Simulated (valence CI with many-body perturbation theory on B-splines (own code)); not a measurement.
Db LXXV: calculated level list

Calculated by configuration interaction combined with many-body perturbation theory (CI+MBPT): three valence electrons over a frozen Dirac-Fock core [Ar] 3d10, a basis of 11 s, 11 p, 10 d, 8 f, 5 g, 2 h functions for each j, with the one-electron correlation potential Σ1 (screened to all orders), the two-electron term Σ2, the three-electron term Σ3, Breit, model QED; selected single and double excitations, second order for the rest, scaled by the run's own slope (own B-spline code, finite nucleus).

No measured spectrum was set against this ion. As an estimate, large intervals hold to a few tenths of a per cent, small ones and those within an open d or f shell to about a per cent.

Levels 181 to 188 of 188, with energies above the lowest level, (4s^2 4p1/2) J=1/2. "Leading %" is the weight of the configuration and term that name the level; weights of strongly mixed levels are sums over their largest components and can fall short, so below about 35 % the name and the second component can differ from the true leading terms, or belong to a minority configuration. In the jj column 3d3/2^4 stands for four electrons in 3d with j = 3/2. Lifetimes count E1, E2, E3, M1 and M2 decay at the calculated energies, and are blank where another channel may lead or the interval is too uncertain; long ones can be off by a factor of two.

```json
{"No.": "181", "Configuration": "4s.4d.4f", "Term": "2G°", "J": "9/2", "E (eV)": "2640.3", "Leading %": "60", "Leading jj": "4s 4d5/2 4f7/2 (94 %)", "Lifetime": "340 fs"}
{"No.": "182", "Configuration": "4s.4p.5s", "Term": "4P°", "J": "3/2", "E (eV)": "2640.5", "Leading %": "56", "Leading jj": "4s 4p1/2 5s (96 %)", "Lifetime": "14.3 fs"}
{"No.": "183", "Configuration": "4s.4d.4f", "Term": "2P°", "J": "1/2", "E (eV)": "2641.8", "Leading %": "81", "Leading jj": "4s 4d5/2 4f7/2 (96 %)", "Lifetime": "331 fs"}
{"No.": "184", "Configuration": "4s.4d.4f", "Term": "2P°", "J": "3/2", "E (eV)": "2644.1", "Leading %": "68", "Leading jj": "4s 4d5/2 4f7/2 (94 %)", "Lifetime": "182 fs"}
{"No.": "185", "Configuration": "4p.4d.4f", "Term": "2G", "J": "7/2", "E (eV)": "2649.1", "Leading %": "34", "Leading jj": "4p1/2 4d3/2 4f5/2 (87 %)", "Lifetime": "46.8 fs"}
{"No.": "186", "Configuration": "4s.4p.5s", "Term": "2P°", "J": "1/2", "E (eV)": "2649.9", "Leading %": "93", "Leading jj": "4s 4p1/2 5s (99 %)", "Lifetime": "15.5 fs"}
{"No.": "187", "Configuration": "4p.4d.4f", "Term": "2P", "J": "1/2", "E (eV)": "2651.7", "Leading %": "37", "Leading jj": "4p1/2 4d3/2 4f5/2 (88 %)", "Lifetime": "168 fs"}
{"No.": "188", "Configuration": "4p2.4d", "Term": "2D", "J": "3/2", "E (eV)": "2653.4", "Leading %": "69", "Leading jj": "4p3/2^2 4d3/2 (98 %)", "Lifetime": "26.2 fs"}
```

Time and hardware: the calculation behind this took 1.7 min on one thread of AMD EPYC 7R43 (Zen 3). The host was shared with other jobs.
